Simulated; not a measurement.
[RuCp(C6H5iPr)]+ (C14H17Ru⁺). Charge 1, multiplicity 1. Geometry r2SCAN-D4/def2-SVP.

```tsv
atom	x (Å)	y (Å)	z (Å)
C1	-2.129	2.453	0.717
C2	-0.954	2.992	0.097
C3	0.188	2.495	0.806
C4	-0.279	1.648	1.864
C5	-1.712	1.622	1.809
C6	0.303	-1.042	-0.361
C7	1.473	-1.615	0.409
C8	1.814	-2.994	-0.182
C9	2.700	-0.706	0.446
C10	-1.031	-1.394	0.013
C11	-2.156	-0.896	-0.700
C12	-1.966	-0.024	-1.806
C13	-0.648	0.342	-2.191
C14	0.473	-0.162	-1.473
Ru15	-0.908	0.811	-0.051
H16	-3.159	2.642	0.413
H17	-0.933	3.665	-0.761
H18	1.230	2.727	0.580
H19	0.343	1.121	2.588
H20	-2.370	1.070	2.482
H21	1.120	-1.766	1.446
H22	2.624	-3.462	0.396
H23	2.152	-2.899	-1.226
H24	0.947	-3.672	-0.164
H25	3.175	-0.616	-0.544
H26	3.456	-1.128	1.124
H27	2.451	0.305	0.806
H28	-1.188	-2.016	0.899
H29	-3.166	-1.136	-0.360
H30	-2.829	0.406	-2.320
H31	-0.495	1.054	-3.006
H32	1.475	0.176	-1.747
```

In the def2 sets Ru takes a core potential, while STO-3G treats all electrons; there is no spin–orbit coupling. B3LYP takes the VWN-RPA correlation. Single mean-field runs in def2-TZVP are fitted with def2-universal-jkfit. Another isomer (singlet) lies 0.42 eV lower at PBE0-D4/def2-TZVP; other spin states weren't run for this one.

Estimate the orbital energies around the gap (eV) with HF/STO-3G, PBE-D4/def2-TZVP, r2SCAN-D4/def2-TZVP, B3LYP-D4/def2-TZVP, PBE0-D4/def2-SVP.


```
orbital  HF/STO-3G  PBE-D4/def2-TZVP  r2SCAN-D4/def2-TZVP  B3LYP-D4/def2-TZVP  PBE0-D4/def2-SVP
 HOMO−9     -15.99            -12.25               -12.47              -13.18            -13.52
 HOMO−8     -15.86            -12.10               -12.38              -13.14            -13.46
 HOMO−7     -15.65            -11.72               -12.02              -12.92            -13.17
 HOMO−6     -14.73            -11.55               -11.83              -12.69            -12.93
 HOMO−5     -14.12            -11.40               -11.68              -12.53            -12.77
 HOMO−4     -13.17            -10.90               -11.05              -11.59            -11.93
 HOMO−3     -12.65            -10.76               -10.91              -11.47            -11.80
 HOMO−2     -12.64            -10.05               -10.19              -10.96            -11.28
 HOMO−1     -11.50             -9.99               -10.12              -10.91            -11.22
   HOMO     -11.48             -9.57                -9.79              -10.79            -11.16
   LUMO       1.61             -5.68                -5.47               -4.78             -4.59
 LUMO+1       1.63             -5.67                -5.46               -4.77             -4.58
 LUMO+2       3.91             -5.33                -5.14               -4.58             -4.41
 LUMO+3       3.98             -5.26                -5.06               -4.51             -4.35
 LUMO+4       5.20             -3.59                -3.24               -3.10             -2.51
 LUMO+5       5.22             -3.56                -3.23               -2.68             -2.35
```

Run times: 5 timed runs behind this (inputs of 32 atoms) took 1.6 to 3.9 s of wall time each (median 3.1 s), on one NVIDIA H100 GPU, with 2 threads of AMD EPYC 7R13. Of these: PBE0-D4/def2-SVP single point, 2.4 s; B3LYP-D4/def2-TZVP single point, 3.1 s; r2SCAN-D4/def2-TZVP single point, 3.8 s; PBE-D4/def2-TZVP single point, 3.9 s. Launch command: `dft run in.yaml --threads 2 --pin off --events-out ev --progress --plain --max-ram 22528MiB --backend cuda --devices 0, --max-vram 18GiB`. This isn't a like-for-like benchmark. The hosts and some GPUs were shared, and the program was a development build.
